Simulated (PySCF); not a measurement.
C3H4BNO2. Atoms are numbered in the order given.

```xyz
11

O      0.4276    -2.3907     0.0000
C      0.1460    -1.2280     0.0000
C      1.1185    -0.0533     0.0000
B      0.1443     1.1714     0.0000
O      0.4642     2.4749     0.0000
C     -1.2951     0.4882     0.0000
N     -1.2350    -0.7951     0.0000
H      1.7809    -0.1148     0.8788
H      1.7809    -0.1148    -0.8788
H     -0.2955     3.0677     0.0000
H     -2.2937     0.9546     0.0000
```
Charge 0, spin multiplicity 1.

Geometry: PBE0-D3(BJ)/def2-SVP. This is a generated structure with no PubChem entry under its InChIKey; it may be hypothetical. One conformer was computed; it need not be the lowest.

Level of theory: PBE/def2-TZVP (PySCF).

ESP charges are fitted to the potential on shells at 1.4 to 2.0 van der Waals radii. Atomic charges (e):

```json
[
 {"atom": "O1", "ESP fit": "-0.51", "IAO": "-0.36", "Mulliken": "-0.18", "meta-Löwdin": "-0.35", "Löwdin": "0.19"},
 {"atom": "C2", "ESP fit": "0.81", "IAO": "0.44", "Mulliken": "0.13", "meta-Löwdin": "0.41", "Löwdin": "-0.38"},
 {"atom": "C3", "ESP fit": "-0.46", "IAO": "-0.51", "Mulliken": "-0.30", "meta-Löwdin": "-0.41", "Löwdin": "-0.16"},
 {"atom": "B4", "ESP fit": "0.38", "IAO": "0.33", "Mulliken": "0.16", "meta-Löwdin": "0.26", "Löwdin": "-0.69"},
 {"atom": "O5", "ESP fit": "-0.52", "IAO": "-0.46", "Mulliken": "-0.31", "meta-Löwdin": "-0.43", "Löwdin": "0.26"},
 {"atom": "C6", "ESP fit": "0.11", "IAO": "-0.10", "Mulliken": "-0.13", "meta-Löwdin": "-0.06", "Löwdin": "-0.12"},
 {"atom": "N7", "ESP fit": "-0.52", "IAO": "-0.25", "Mulliken": "-0.08", "meta-Löwdin": "-0.22", "Löwdin": "0.19"},
 {"atom": "H8", "ESP fit": "0.14", "IAO": "0.19", "Mulliken": "0.14", "meta-Löwdin": "0.16", "Löwdin": "0.18"},
 {"atom": "H9", "ESP fit": "0.14", "IAO": "0.19", "Mulliken": "0.14", "meta-Löwdin": "0.16", "Löwdin": "0.18"},
 {"atom": "H10", "ESP fit": "0.37", "IAO": "0.38", "Mulliken": "0.32", "meta-Löwdin": "0.36", "Löwdin": "0.21"},
 {"atom": "H11", "ESP fit": "0.07", "IAO": "0.15", "Mulliken": "0.11", "meta-Löwdin": "0.12", "Löwdin": "0.14"}
]
```

Computed Mayer and Wiberg (Löwdin basis) orders of the bonds:
```
bond    Mayer  Wiberg
------  -----  ------
O1–C2    2.19    2.72
C2–C3    0.97    1.11
C3–B4    1.02    1.20
B4–O5    1.48    2.07
B4–C6    0.98    1.11
C2–N7    1.07    1.31
C6–N7    1.82    2.13
C3–H8    0.91    0.79
C3–H9    0.91    0.79
O5–H10   0.87    0.93
C6–H11   0.92    0.85
```
